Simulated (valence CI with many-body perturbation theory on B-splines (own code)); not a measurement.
Values are calculated unless marked as measured or tabulated.
**At⁷⁹⁺: magnetic and hyperfine properties of the levels**

Method: relativistic CI+MBPT: four valence electrons over a frozen Dirac-Fock core [He], a basis of 11 s, 11 p, 9 d, 7 f, 5 g, 2 h, 1 i functions for each j, with the one-electron correlation potential Σ1, the two-electron term Σ2, the three-electron term Σ3, Breit, model QED; selected CI, second order for the rest (own B-spline code, finite nucleus).

The last digits are not significant, and no measured levels were compared; by estimate large intervals hold to a few tenths of a per cent, small ones and those within an open d or f shell to about a per cent. Among the levels kept, up to 270 cm⁻¹ of a level comes from second order outside the variational space, and about a tenth of that is noise between levels of different J, which matters for small intervals.

A/g_I is the dipole constant over the nuclear g factor μ/I (μ in nuclear magnetons, uniformly magnetised nucleus), B/Q the quadrupole constant per barn. Both hold the static response of the core; the bare values leave it out. Large factors of s and p1/2 electrons are usually good to 5 to 10 %; those of open d and f shells near neutrality can be off by tens of per cent, and small factors of p3/2, d and f electrons come from cancelling terms and can be off by a factor of two or in sign, in half-filled shells by more. B is blank for J = 1/2, where it vanishes, and for nearly pure S terms. Energies count from the lowest level. Levels with J = 0 are left out.

Levels are named by their leading jj configuration (3d3/2^4 stands for four electrons in 3d with j = 3/2), which in mixed levels can hold well under half, so a name can repeat and another be missing. Letters in brackets count levels of one name in rising energy.

| Level | E (eV) | g | A/g_I (MHz) | A/g_I bare | B/Q (MHz/b) | B/Q bare |
| --- | --- | --- | --- | --- | --- | --- |
| (2s^2 2p1/2 2p3/2) J=1 | 2713 | 1.458 | -2170000 | -2120000 | 1350000 | 1350000 |
| (2s^2 2p1/2 2p3/2) J=2 | 2731 | 1.117 | 4830000 | 4840000 | 2600000 | 2610000 |
| (2s 2p1/2^2 2p3/2) J=2 | 3097 | 1.466 | 1.23e+07 | 1.22e+07 | 2630000 | 2640000 |
| (2s 2p1/2^2 2p3/2) J=1 | 3203 | 1.110 | -9710000 | -9550000 | 1460000 | 1460000 |
| (2s^2 2p3/2^2) J=2 | 5481 | 1.281 | 1340000 | 1370000 | 92800 | 92800 |
| (2s 2p1/2 2p3/2^2) J=2 [a] | 5777 | 1.536 | 8520000 | 8470000 | 277000 | 277000 |
| (2s 2p1/2 2p3/2^2) J=3 | 5823 | 1.279 | 1.10e+07 | 1.10e+07 | -6740 | -6790 |
| (2s 2p1/2 2p3/2^2) J=1 [a] | 5933 | 1.292 | -1.24e+07 | -1.22e+07 | -585000 | -586000 |
| (2s 2p1/2 2p3/2^2) J=2 [b] | 5940 | 1.031 | -1050000 | -969000 | -194000 | -194000 |
| (2s 2p1/2 2p3/2^2) J=1 [b] | 5946 | 1.270 | 2.95e+07 | 2.93e+07 | 356000 | 356000 |
| (2p1/2^2 2p3/2^2) J=2 | 6346 | 1.289 | 1260000 | 1320000 | 89400 | 89500 |
| (2s 2p3/2^3) J=2 | 8617 | 1.430 | 1.24e+07 | 1.23e+07 | -2740000 | -2740000 |
| (2s 2p3/2^3) J=1 | 8723 | 1.135 | -9810000 | -9640000 | -1230000 | -1240000 |
| (2p1/2 2p3/2^3) J=1 | 9083 | 1.458 | -2260000 | -2170000 | -1350000 | -1350000 |
| (2p1/2 2p3/2^3) J=2 | 9100 | 1.109 | 4810000 | 4830000 | -2780000 | -2790000 |
| (2s^2 2p1/2 3s) J=1 | 14534 | 1.286 | 1.43e+07 | 1.43e+07 | -17500 | -17500 |
| (2s^2 2p1/2 3p1/2) J=1 | 14641 | 0.618 | 1.01e+07 | 1.00e+07 | -4070 | -4070 |
| (2s 2p1/2^2 3s) J=1 | 14886 | 1.976 | 2.93e+07 | 2.91e+07 | 5320 | 5330 |
| (2s 2p1/2^2 3p1/2) J=1 | 15007 | 1.309 | 2.51e+07 | 2.49e+07 | -7440 | -7440 |
| (2s^2 2p1/2 3p3/2) J=2 | 15470 | 1.134 | 4160000 | 4150000 | 830000 | 831000 |
| (2s^2 2p1/2 3p3/2) J=1 | 15471 | 1.492 | -3300000 | -3280000 | 419000 | 419000 |
| (2s^2 2p1/2 3d3/2) J=2 | 15547 | 0.732 | 4040000 | 4030000 | 165000 | 166000 |
| (2s^2 2p1/2 3d3/2) J=1 | 15576 | 0.824 | -3550000 | -3540000 | 75800 | 76300 |
| (2s^2 2p1/2 3d5/2) J=2 | 15763 | 1.286 | -1830000 | -1830000 | 177000 | 178000 |
| (2s^2 2p1/2 3d5/2) J=3 | 15768 | 1.084 | 2650000 | 2640000 | 159000 | 160000 |
| (2s 2p1/2^2 3p3/2) J=2 | 15830 | 1.472 | 1.11e+07 | 1.10e+07 | 790000 | 791000 |
| (2s 2p1/2^2 3p3/2) J=1 | 15835 | 1.144 | -1.09e+07 | -1.08e+07 | 423000 | 424000 |
| (2s 2p1/2^2 3d3/2) J=1 | 15905 | 0.476 | -1.11e+07 | -1.10e+07 | 75200 | 75700 |
| (2s 2p1/2^2 3d3/2) J=2 | 15911 | 1.087 | 1.15e+07 | 1.14e+07 | 146000 | 147000 |
| (2s 2p1/2^2 3d5/2) J=3 | 16116 | 1.314 | 7690000 | 7610000 | 152000 | 153000 |
| (2s 2p1/2^2 3d5/2) J=2 | 16136 | 1.039 | -7450000 | -7370000 | 124000 | 125000 |

Run time: the calculation behind this took 3.3 min on one thread of Arm Neoverse V2. The host was shared, so the time is rough.
